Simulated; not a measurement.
Am IV, configuration [Rn] 5f6. All-electron calculation, scalar-relativistic Kohn-Sham, MS2 meta-GGA, spin-unpolarised, spherical densities, finite nucleus; meta-GGA in the generalised Kohn-Sham scheme; Fermi nuclear charge, rms radius 5.9048 fm. Program: a radial shooting solver on a logarithmic mesh with Libxc functionals.

Unscreened Slater integrals over Kohn-Sham orbitals (hartree). Empty in this configuration: 6d.

\begin{tabular}{lr}
integral & value \\ \hline
F0(5f,5f) & 0.73304 \\
F2(5f,5f) & 0.36252 \\
F4(5f,5f) & 0.23565 \\
F6(5f,5f) & 0.17256 \\
F0(5f,6p) & 0.59802 \\
F2(5f,6p) & 0.27036 \\
G2(5f,6p) & 0.18407 \\
G4(5f,6p) & 0.13524 \\
F0(5f,6s) & 0.68301 \\
G3(5f,6s) & 0.22025 \\
F0(5f,5d) & 0.86354 \\
F2(5f,5d) & 0.40578 \\
F4(5f,5d) & 0.26022 \\
G1(5f,5d) & 0.47894 \\
G3(5f,5d) & 0.29557 \\
G5(5f,5d) & 0.21080 \\
F0(5f,6d) & 0.45216 \\
F2(5f,6d) & 0.15711 \\
F4(5f,6d) & 0.085462 \\
G1(5f,6d) & 0.092239 \\
G3(5f,6d) & 0.070008 \\
G5(5f,6d) & 0.053007 \\
F0(6p,6p) & 0.53560 \\
F2(6p,6p) & 0.29442 \\
F0(6p,6s) & 0.58362 \\
G1(6p,6s) & 0.36429 \\
F0(6p,5d) & 0.65283 \\
F2(6p,5d) & 0.21671 \\
G1(6p,5d) & 0.062675 \\
G3(6p,5d) & 0.060088 \\
F0(6p,6d) & 0.42836 \\
F2(6p,6d) & 0.20811 \\
G1(6p,6d) & 0.22760 \\
G3(6p,6d) & 0.14374 \\
F0(6s,6s) & 0.65486 \\
F0(6s,5d) & 0.77109 \\
G2(6s,5d) & 0.13181 \\
F0(6s,6d) & 0.44747 \\
G2(6s,6d) & 0.11260 \\
F0(5d,5d) & 1.0929 \\
F2(5d,5d) & 0.57930 \\
F4(5d,5d) & 0.39504 \\
F0(5d,6d) & 0.47431 \\
F2(5d,6d) & 0.10555 \\
F4(5d,6d) & 0.044888 \\
G0(5d,6d) & 0.018576 \\
G2(5d,6d) & 0.024233 \\
G4(5d,6d) & 0.020803 \\
F0(6d,6d) & 0.37283 \\
F2(6d,6d) & 0.20159 \\
F4(6d,6d) & 0.13559 \\
\end{tabular}

Derived for the open shells (J is the average intra-shell exchange parameter used in DFT+U). 5f: F4/F2 = 0.650, F6/F2 = 0.476, J = (286 F2 + 195 F4 + 250 F6)/6435 = 0.02996 hartree.

The run behind this took 0.25 s on one thread (processor not recorded).
